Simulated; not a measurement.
Reaction (formal exchange of groups at the Se–C bond): `B[Se]CC` + `[CH3][AlH][CH2]F` → `B[Se][AlH][CH3]` + `CCCF`

Program: an electronic-structure code. Geometries: PBE0-D4/def2-TZVP. ΔE: electronic, gas phase. CCSD(T)/CBS is the MP2 limit (def2-TZVPP, def2-QZVPP) plus CCSD(T) − MP2 in def2-TZVPP, frozen cores. DFT in def2-TZVPP. For Se outer-core shells are correlated without core-valence functions, which leaves a few kJ/mol of doubt a bond. Scalar relativity is left out up to krypton. One conformer a species, not always the lowest. Close contacts that the SMILES don't draw, and that count in the energies: H···Al 1.94 Å in `B[Se][AlH][CH3]`.

| species | B2PLYP energy (Eh) |
| --- | --- |
| `B[Se]CC` | -2506.38770 |
| `[CH3][AlH][CH2]F` | -421.90909 |
| `B[Se][AlH][CH3]` | -2710.06251 |
| `CCCF` | -218.29396 |

(1) Work out ΔE.

Largest T1 diagnostic among the species: 0.014.

Results:

(1) ΔE = (-2710.06251) + (-218.29396) − (-2506.38770) − (-421.90909) = -0.05968 Eh = -37.4 kcal/mol. CCSD(T)/CBS gives -39.9 kcal/mol.

From PBE to PBE0 (25 % exact exchange), in def2-TZVPP and without D4, ΔE moves by −1.9 kcal/mol. In def2-TZVPP, CCSD(T) changes the Hartree–Fock value by −2.3 kcal/mol (the triples alone add −0.5 kcal/mol) and MP2 changes it by −3.3 kcal/mol.

Wall times of runs on species here (10 to 11 atoms): PBE0-D4/def2-TZVPP single point (4 runs), 1.7 to 3.3 s each; PBE0-D4/def2-TZVP vibrational analysis (2 runs), 71 s to 2.3 min each. They ran on 2 to 4 threads of Arm Neoverse V2 or Intel Xeon Platinum 8175M. The hosts were shared with other jobs. The program was a development build.
